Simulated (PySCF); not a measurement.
Compound: C₂H₄BNO₂.
SMILES with atom numbers: `[CH3:1][O:2][B:3]([OH:4])[C:5]#[N:6]` (hydrogens: H7, H8, H9 on C1; H10 on O4)

Structure used (PBE0-D3(BJ)/def2-SVP), in Å, numbered top down from 1:
```xyz
10
C2H4BNO2 angstrom
C      1.656   -0.396    0.018
O      0.628    0.568    0.024
B     -0.671    0.243    0.030
O     -1.100   -1.041    0.034
C     -1.708    1.415    0.036
N     -2.521    2.240    0.040
H      2.355   -0.171    0.837
H      2.205   -0.333   -0.934
H      1.265   -1.416    0.142
H     -2.057   -1.133    0.045
```

Computed with MP2 and CCSD/aug-cc-pVDZ in PySCF, restricted Hartree–Fock reference, 6 core orbitals frozen, non-relativistic, gas phase, PBE0-D3(BJ)/def2-SVP geometry.

E(HF) = -307.07333 Eh.

Q: How large is the problem?

A: 174 basis functions and 44 electrons; 6 orbitals frozen, which leaves o = 16 correlated occupied and v = 152 virtual orbitals. That is o·v = 2432 singles and o·v(o·v + 1)/2 = 2958528 distinct closed-shell doubles amplitudes before symmetry; the costliest CCSD step grows as o²v⁴ = 1.4 × 10^11.

Q: What are the MP2 and CCSD correlation energies?

A: MP2 -0.9060 Eh and CCSD -0.9345 Eh, which gives totals of -307.97930 and -308.00782 Eh. That is 0.795 eV for each correlated electron at CCSD (2454 kJ/mol in all, 0.303 % of the total energy); MP2 gives 96.9 % of the CCSD value.

Q: What is the T1 diagnostic?

A: 0.0145, below the customary warning level of 0.02. It is the norm of the spatial-orbital singles amplitudes over the root of the number of correlated electrons, so the norm is 0.082.

Q: How does correlation change the dipole moment?

A: HF gives 3.98 D and CCSD (unrelaxed density) 3.86 D, a change of -0.12 D.

No triples correction and no basis-set extrapolation were made.

One conformer stands for the species.

The PySCF run behind this (10 atoms in its input) took 9.4 min of wall time on one thread of Arm Neoverse V2, with a peak memory of 3.1 GiB. The host was shared with other jobs, which can slow a run.
